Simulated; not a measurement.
Reactions of CH6Cl2Si2 (`C[SiH2][SiH](Cl)Cl`).

Computed with an electronic-structure code on PBE0-D4/def2-TZVP structures; ΔE is electronic, products minus reactants. CCSD(T)/CBS adds triple-zeta CCSD(T) − MP2 to the extrapolated MP2 energy (def2 sets, frozen cores). This one scheme is used for every species. For Ge outer-core shells are correlated without core-valence functions, which leaves a few kJ/mol of doubt a bond. Scalar relativity is left out up to krypton. Each species was taken in one conformer, which may not be the lowest.

```tsv
reaction	CCSD(T)/CBS(def2) (kJ/mol)
`C[SiH2][SiH](Cl)Cl` + NH₃ → `C[SiH2][SiH](N)Cl` + HCl	40
`C[SiH2][SiH](Cl)Cl` + `[CH3][Ge]([CH3])([CH3])[F]` → `C[SiH2][SiH](F)Cl` + `[CH3][Ge]([CH3])([CH3])[Cl]`	-50
`C[SiH2][SiH](Cl)Cl` + `B[SiH2]B` → `B[SiH](B)[SiH2]C` + `Cl[SiH2]Cl`	-16
`C[SiH2][SiH](Cl)Cl` + `OB(Cl)CF` → `O[SiH2][SiH](Cl)Cl` + `CB(Cl)CF`	31
`C[SiH2][SiH](Cl)Cl` + `N=C=O` → `O=C=N[SiH](Cl)Cl` + `C[SiH3]`	?
`C[SiH2][SiH](Cl)Cl` + `[NH2][AlH2]` → `C[SiH2][NH][AlH2]` + `Cl[SiH2]Cl`	?
`C[SiH2][SiH](Cl)Cl` + `CC(O)F` → `O[SiH](Cl)Cl` + `C[SiH2]C(C)F`	-123
`C[SiH2][SiH](Cl)Cl` + `CC=N` → `C/C=N\[SiH2]C` + `Cl[SiH2]Cl`	-32
`C[SiH2][SiH](Cl)Cl` + `CBO` → `CBO[SiH2]C` + `Cl[SiH2]Cl`	?
`C[SiH2][SiH](Cl)Cl` + `[SiH3]Cl` → `Cl[SiH2][SiH](Cl)Cl` + `C[SiH3]`	7
```

Question: Fill in the missing values. (An estimate is asked.)

Answer: the program gave: `C[SiH2][SiH](Cl)Cl` + `N=C=O` → `O=C=N[SiH](Cl)Cl` + `C[SiH3]`: -94.7 kJ/mol; `C[SiH2][SiH](Cl)Cl` + `[NH2][AlH2]` → `C[SiH2][NH][AlH2]` + `Cl[SiH2]Cl`: -54.4 kJ/mol; `C[SiH2][SiH](Cl)Cl` + `CBO` → `CBO[SiH2]C` + `Cl[SiH2]Cl`: -87.7 kJ/mol.

Largest T1 diagnostic: 0.018, for `N=C=O`.

Wall times of runs on species here (2 to 15 atoms): PBE0-D4/def2-TZVP relaxation (27 runs), 0.65 to 64 s each on 2 to 4 threads, plus one NVIDIA H100 GPU for one of the runs; PBE0-D4/def2-TZVP vibrational analysis (23 runs), 1.5 s to 4 min each on 2 to 4 threads, plus one NVIDIA H100 GPU for one of the runs. They ran on various AMD EPYC, Arm Neoverse and Intel Xeon processors (where recorded). Some hosts and some GPUs were shared, so the times are rough. The program was a development build.
